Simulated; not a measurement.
The numbers below are computed, except where a source is named.
Species: Lr9+. Configuration: [Rn] 5f8.

Level of theory: scalar-relativistic Kohn-Sham, LDA (Slater exchange, Perdew-Wang correlation), spin-polarised, spherical densities, finite nucleus; open shells are filled with parallel spins first (spin-orbit coupling, left out, can overturn this in heavy ions); Fermi nuclear charge, rms radius 5.95 fm (estimated from 0.836 A^(1/3) + 0.57 fm) (a radial shooting solver on a logarithmic mesh with Libxc functionals).

Energy parts (hartree):
total: -37451.7726
kinetic: 46544.2757
electron-nucleus: -96587.7047
Hartree: 13149.5270
exchange-correlation: -557.8707

Orbitals (lengths in bohr, moments of r in powers of bohr):
orbital,occ.,eigenvalue (hartree),<r^2>
1s down,1,-5651.963,0.0001871
1s up,1,-5651.963,0.0001871
2s up,1,-1110.764,0.002751
2s down,1,-1110.760,0.002751
2p up,3,-881.5193,0.002642
2p down,3,-881.5161,0.002642
3s up,1,-294.6790,0.01770
3s down,1,-294.6331,0.01770
3p up,3,-232.6156,0.02001
3p down,3,-232.5670,0.02001
3d up,5,-187.8898,0.01686
3d down,5,-187.8497,0.01686
4s up,1,-84.12722,0.07981
4s down,1,-84.09375,0.07981
4p up,3,-63.94153,0.09665
4p down,3,-63.91022,0.09661
4d up,5,-46.90786,0.1042
4d down,5,-46.87313,0.1042
4f up,7,-30.02709,0.09704
4f down,7,-29.97937,0.09693
5s up,1,-24.23938,0.3178
5s down,1,-24.10555,0.3168
5p up,3,-17.63247,0.4108
5p down,3,-17.47286,0.4097
5d up,5,-11.61360,0.5333
5d down,5,-11.44185,0.5331
6s up,1,-7.76459,1.294
6s down,1,-7.63878,1.311
5f up,7,-5.95309,0.8244
6p up,3,-5.86130,1.799
5f down,1,-5.78840,0.8370
6p down,3,-5.77186,1.830

The highest occupied level is 6p down at -157.06 eV. Spin moment in Bohr magnetons: 6.

Time and hardware: the calculation behind this needed 0.33 s of wall time on one thread (processor not recorded).
